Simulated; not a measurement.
Ionisation ladder of lutetium, from Lu XXXIV to Lu XLIV. Each ion is in the ground configuration listed by NIST, and IE = E(next ion) - E(this ion). All-electron calculation, Dirac Kohn-Sham, PBE, spin-unpolarised, spherical densities, finite nucleus; open shells fill j = l - 1/2 first; Fermi nuclear charge, rms radius 5.37 fm. Program: a radial shooting solver on a logarithmic mesh with Libxc functionals.

| species | configuration | E (hartree) | IE, Delta-SCF (eV) | -e(HOMO) (eV) | HOMO | <r> HOMO (bohr) | IE, NIST (eV) | kind | error (eV) |
|---|---|---|---|---|---|---|---|---|---|
| Lu XXXIV | [Kr] 4d2 | -13983.9399 | 1345.9 | 1320.2 | 4d3/2 | 0.446 | 1345 | theory | +0.9 |
| Lu XXXV | [Kr] 4d1 | -13934.4795 | 1397.6 | 1371.6 | 4d3/2 | 0.442 | 1395 | theory | +2.6 |
| Lu XXXVI | [Kr] | -13883.1201 | 1594.6 | 1569.1 | 4p3/2 | 0.448 | 1591 | theory | +3.6 |
| Lu XXXVII | [Ar] 3d10 4s2 4p5 | -13824.5182 | 1645.9 | 1620.2 | 4p3/2 | 0.445 | 1641 | theory | +4.9 |
| Lu XXXVIII | [Ar] 3d10 4s2 4p4 | -13764.0314 | 1697.5 | 1671.7 | 4p3/2 | 0.442 | 1696 | theory | +1.5 |
| Lu XXXIX | [Ar] 3d10 4s2 4p3 | -13701.6497 | 1749.3 | 1723.3 | 4p3/2 | 0.440 | 1747 | theory | +2.3 |
| Lu XL | [Ar] 3d10 4s2 4p2 | -13637.3652 | 1882.3 | 1855.1 | 4p1/2 | 0.418 | 1875 | theory | +7.3 |
| Lu XLI | [Ar] 3d10 4s2 4p1 | -13568.1902 | 1937.0 | 1909.6 | 4p1/2 | 0.415 | 1933 | theory | +4.0 |
| Lu XLII | [Ar] 3d10 4s2 | -13497.0075 | 2079.9 | 2052.7 | 4s1/2 | 0.417 | 2067 | theory | +12.9 |
| Lu XLIII | [Ar] 3d10 4s1 | -13420.5714 | 2134.8 | 2107.2 | 4s1/2 | 0.414 | 2126 | semi-emp. | +9.3 |
| Lu XLIV | [Ar] 3d10 | -13342.1192 | 3591.0 | 3530.7 | 3d5/2 | 0.188 | 3590 | theory | +1.0 |

Reference values: NIST Atomic Spectra Database (exp. = measured, semi-emp. = semi-empirical, theory = theoretical value adopted there). Errors are taken from the NIST values before rounding. The ionisation energy per charge of the ion left behind rises most, in proportion, at Lu XLIV ([Ar] 3d10), from 49.646 to 81.613 eV. Spin polarisation and multiplet splitting are left out, so open shells lie too high by an amount that depends on their filling.

Beside tabulated values, note that spin-unpolarised runs miss the spin-polarisation part of the exchange energy of open shells.

Time and hardware: 12 timed runs behind this needed 0.06 to 3.5 s of wall time each (median 0.08 s), on one thread (processor not recorded).
